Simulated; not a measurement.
`C#C[SiH](F)OC` + HCl → `C#C[SiH](F)Cl` + CH₃OH at 600 K and 1 bar (ligand exchange at the Si–O bond).

Computed with an electronic-structure code on PBE0-D4/def2-TZVP structures; ΔE is electronic, products minus reactants. CCSD(T)/CBS adds triple-zeta CCSD(T) − MP2 to the extrapolated MP2 energy (def2 sets, frozen cores). This one scheme is used for every species. Each species was taken in one conformer, which may not be the lowest.

```tsv
species	CCSD(T)/CBS energy (Eh)	H − E (kJ/mol)	S (J/(mol·K))
`C#C[SiH](F)OC`	-581.26380	261.6	467.1
HCl	-460.38127	35.4	207.2
`C#C[SiH](F)Cl`	-926.02177	137.7	405.2
CH₃OH	-115.61712	163.6	277.3
```

H − E and S are ideal-gas, rigid-rotor, harmonic terms from PBE0-D4/def2-TZVP, for one conformer and one mirror image of each species. 1 Eh = 2625.50 kJ/mol, R = 8.31446 J/(mol·K).

By hand: ΔE, ΔH, ΔS and ΔG.

ΔE = (-926.02177) + (-115.61712) − (-581.26380) − (-460.38127) = 0.00618 Eh = 16.2 kJ/mol. Δ(H − E) = 137.7 + 163.6 − 261.6 − 35.4 = 4.3, so ΔH = 20.5 kJ/mol. ΔS = 405.2 + 277.3 − 467.1 − 207.2 = 8.2 J/(mol·K). ΔG = 20.5 − 600 × (8.2)/1000 = 15.6 kJ/mol.

By hand: the equilibrium constant, and the temperature at which ΔG would vanish if ΔH and ΔS stayed fixed.

log₁₀ K = −ΔG/(RT ln 10) = -1.4. ΔG = 0 at ΔH/ΔS = 2500 K, though so small a ΔS makes that figure unsure.

The number of gas molecules stays the same, so ΔS is small and ΔH decides. A doubt of 5 kJ/mol in ΔE shifts log₁₀ K by 0.4 here. Other conformers and mirror images would add mixing entropy, several J/(mol·K) or more a flexible species. These are equilibria of isolated gas molecules and say nothing of rates. Largest T1 diagnostic: 0.012 (customary marks: 0.02 for closed shells, 0.045 for open ones).

Wall times of runs on species here (2 to 11 atoms): PBE0-D4/def2-TZVP relaxation (4 runs), 0.65 to 39 s each; PBE0-D4/def2-TZVP vibrational analysis (4 runs), 1.5 s to 3.2 min each. They ran on 2 to 4 threads of Arm Neoverse V1 (where recorded). Some hosts were shared, and the program was a development build.
